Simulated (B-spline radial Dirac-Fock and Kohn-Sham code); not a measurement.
## Magnetic form factor of the 4f shell of Np³⁶⁺

System: the Np³⁶⁺ ion, configuration [Kr] 4d10 4f11.

The run's input, task.json:

```json
{"items": [{
  "Z": 93,
  "q": 36,
  "cfg": [[1, 0, 2], [2, 0, 2], [2, 1, 6], [3, 0, 2], [3, 1, 6], [3, 2, 10], [4, 0, 2], [4, 1, 6], [4, 2, 10], [4, 3, 11]],
  "A": 237,
  "rrms": 5.7436,
  "do": ["scatter"],
  "s": [0.0, 0.05, 0.1, 0.15, 0.2, 0.25, 0.3, 0.35, 0.4, 0.45, 0.5, 0.6, 0.7, 0.8, 0.9, 1.0, 1.1, 1.2, 1.4, 1.6, 1.8, 2.0, 2.5, 3.0, 3.5, 4.0, 5.0, 6.0],
  "pz": [0, 0.1, 0.14, 0.2, 0.28, 0.4, 0.56, 0.8, 1.1, 1.6, 2.2, 3.2, 4.5, 6.3, 9.0, 13.0, 18.0, 25.0, 36.0, 51.0, 71.0],
  "hv_scatter": [5000, 8047.8, 10000, 17479.3, 20000, 30000, 50000, 100000]
}]}
```

Command: `python xray_run.py task.json out`

The computed values come from a radial finite-basis atomic code: configuration-average Dirac-Fock orbitals. ⟨j_K⟩ is the integral of the 4f radial density with the spherical Bessel function j_K(4πsr), s = sin θ/λ.

Hund's rules give S = 3/2, L = 6, J = 15/2 for 4f11, so g = 1.200, and the dipole approximation is F = ⟨j0⟩ + C₂⟨j2⟩ with C₂ = (2 − g)/g = 0.667.

```
s (Å⁻¹)    ⟨j0⟩    ⟨j2⟩    ⟨j4⟩    ⟨j6⟩  F (dipole)
      0  1.0000  0.0000  0.0000  0.0000      1.0000
   0.05  0.9978  0.0009  0.0000  0.0000      0.9984
    0.1  0.9913  0.0035  0.0000  0.0000      0.9936
   0.15  0.9805  0.0078  0.0000  0.0000      0.9857
    0.2  0.9657  0.0136  0.0001  0.0000      0.9747
   0.25  0.9468  0.0210  0.0002  0.0000      0.9609
    0.3  0.9243  0.0298  0.0004  0.0000      0.9442
   0.35  0.8984  0.0397  0.0007  0.0000      0.9249
    0.4  0.8694  0.0507  0.0011  0.0000      0.9032
   0.45  0.8376  0.0626  0.0017  0.0000      0.8793
    0.5  0.8034  0.0751  0.0026  0.0001      0.8534
    0.6  0.7293  0.1012  0.0050  0.0002      0.7968
    0.7  0.6501  0.1276  0.0087  0.0004      0.7352
    0.8  0.5688  0.1528  0.0136  0.0008      0.6707
    0.9  0.4881  0.1754  0.0199  0.0014      0.6051
      1  0.4104  0.1946  0.0274  0.0024      0.5402
    1.1  0.3376  0.2096  0.0359  0.0038      0.4773
    1.2  0.2708  0.2202  0.0452  0.0057      0.4176
    1.4  0.1588  0.2280  0.0648  0.0111      0.3108
    1.6  0.0764  0.2202  0.0833  0.0185      0.2231
```

Radial moments of the shell: ⟨r²⟩ = 0.1185, ⟨r⁴⟩ = 0.02304, ⟨r⁶⟩ = 0.006699 in powers of bohr.
